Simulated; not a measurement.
Input (CCSD(T)/cc-pVTZ):

Input:
```yaml
crystal:
  periodic: [false, false, false]
  atoms:
    - {symbol: C, position_ang: [-1.16121811, -0.18331432, -0.02340017]}
    - {symbol: Si, position_ang: [0.62903689, 0.09747431, 0.00115907]}
    - {symbol: H, position_ang: [-1.68556782, 0.56423601, -0.62169877]}
    - {symbol: H, position_ang: [-1.41324193, -1.19650419, -0.34225064]}
    - {symbol: H, position_ang: [-1.51267979, -0.07261084, 1.01662181]}
    - {symbol: H, position_ang: [1.19698143, 1.44308458, -0.15835579]}
    - {symbol: H, position_ang: [1.57530031, -1.00295996, 0.22985740]}
basis:
  gaussian:
    orbitals: cc-pVTZ
total_charge: 1
magnetization: {spin_polarized: false}
correlation: {method: ccsd_t, electrons: outside_noble_gas}
```

End of the output:

```
Functional definition: HF
integrals: 0.25 GiB planned
742 factors; integrals over basis functions are off by at most 1.2e-3 eV
mean field: 0.29 GiB planned
mean field evaluation 1: about -8960.9095 eV, gradient 3.9e1 eV
mean field evaluation 2: about -8960.9121 eV, gradient 3.9e1 eV
mean field evaluation 4: about -8964.6781 eV, gradient 2.2e0 eV
mean field evaluation 8: about -8964.7033 eV, gradient 8.5e-2 eV
mean field evaluation 16: about -8964.6991 eV, gradient 3.0e-1 eV
mean field -8964.70337289 eV, -329.4467724595 hartree, gradient 3.5e-6 eV, S^2 0.000000; 0 other end points of the search recorded, 0 dependent functions left out
6 core orbitals not correlated
reference -8964.70337289 eV, -329.4467724595 hartree; 6, 6 occupied and 122, 122 virtual orbitals, 742 factors
second order -7.58332305 eV of doubles, -0.00000000 eV of singles
coupled cluster: 0.47 GiB planned
cycle   1  -8.21269295 eV  change   -6.3e-1 eV  update   6.1e-2
cycle   2  -8.47004812 eV  change   -2.6e-1 eV  update   1.9e-2
cycle   3  -8.49595469 eV  change   -2.6e-2 eV  update   6.5e-3
cycle   4  -8.49351230 eV  change    2.4e-3 eV  update   1.9e-3
cycle   5  -8.49317779 eV  change    3.3e-4 eV  update   7.5e-4
cycle   6  -8.49306078 eV  change    1.2e-4 eV  update   2.4e-4
cycle   7  -8.49303110 eV  change    3.0e-5 eV  update   6.8e-5
cycle   8  -8.49304147 eV  change   -1.0e-5 eV  update   2.4e-5
cycle   9  -8.49303728 eV  change    4.2e-6 eV  update   6.7e-6
perturbative correction -0.27520819 eV, -0.0101137145 hartree
Total energy: -8973.47161836 eV, -329.7689995373 hartree
```
